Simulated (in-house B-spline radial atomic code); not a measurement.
# The plutonium ion Pu³⁺: [Xe] 4f14 5d10 5f6 6s1 6p6 (with a hole in an inner shell)

All numbers are computed (Dirac-Kohn-Sham LDA VWN5, spherical fractional occupations; Fermi nucleus of rms radius 5.8948 fm) with an all-electron radial atomic-structure program (B-spline basis), not measured.

Effective charges: Z_r = [3n² - l(l+1)]/(2<r>) from the radius, Z_e = n√(-2ε) from the energy, and Slater's rules. Values are occupation-weighted means over j. An effective charge above Z reflects the relativistic contraction of the inner shells.

| shell | electrons | ε (eV) | <r> (bohr) | Z_r | Z_e | Slater |
| --- | --- | --- | --- | --- | --- | --- |
| 1s | 2 | -121810 | 0.01324 | 113.31 | 94.62 | 93.70 |
| 2s | 2 | -22960 | 0.05473 | 109.63 | 82.16 | 89.85 |
| 2p | 6 | -19353 | 0.05114 | 97.76 | 75.43 | 89.85 |
| 3s | 2 | -5854.6 | 0.1426 | 94.66 | 62.23 | 82.75 |
| 3p | 6 | -4839.7 | 0.1463 | 85.46 | 56.58 | 82.75 |
| 3d | 10 | -3817.5 | 0.1347 | 77.97 | 50.25 | 72.85 |
| 4s | 2 | -1528 | 0.3094 | 77.57 | 42.39 | 66.25 |
| 4p | 6 | -1191.1 | 0.3319 | 69.31 | 37.43 | 66.25 |
| 4d | 10 | -813.46 | 0.3466 | 60.60 | 30.93 | 54.85 |
| 4f | 14 | -441.55 | 0.3411 | 52.78 | 22.79 | 43.45 |
| 5s | 2 | -362.03 | 0.6399 | 58.60 | 25.79 | 36.35 |
| 5p | 6 | -254.75 | 0.7169 | 50.92 | 21.64 | 36.35 |
| 5d | 10 | -132.33 | 0.8446 | 40.85 | 15.59 | 22.85 |
| 6s | 1 | -75.125 | 1.405 | 38.44 | 14.10 | 11.50 |
| 6p | 6 | -48.891 | 1.706 | 31.07 | 11.37 | 11.50 |
| 5f | 6 | -28.093 | 1.31 | 24.05 | 7.18 | 14.25 |

The least bound orbital is 5f7/2 at -27.61 eV, while the most diffuse is 6p3/2 (<r> = 1.78 bohr against 1.324 bohr): energy order and size order differ. The part-filled 6s shell lies below the filled 6p shell in orbital energy.

Spin-orbit splittings of the orbital energies (j = l + 1/2 above j = l - 1/2 when positive): 2p 4256 eV, 3p 986.1 eV, 3d 197.9 eV, 4p 260.1 eV, 4d 47.55 eV, 4f 12.63 eV, 5p 63.59 eV, 5d 9.454 eV, 6p 10.65 eV, 5f 1.118 eV.

For the 1s electron the small component carries 13.4 % of the norm, the zero-frequency Breit interaction raises the level by 550.6 eV, self-energy by 381.9 eV, and vacuum polarisation lowers it by 98.2 eV.

Time and hardware: the calculation behind this took 1 s on one thread (processor not recorded).
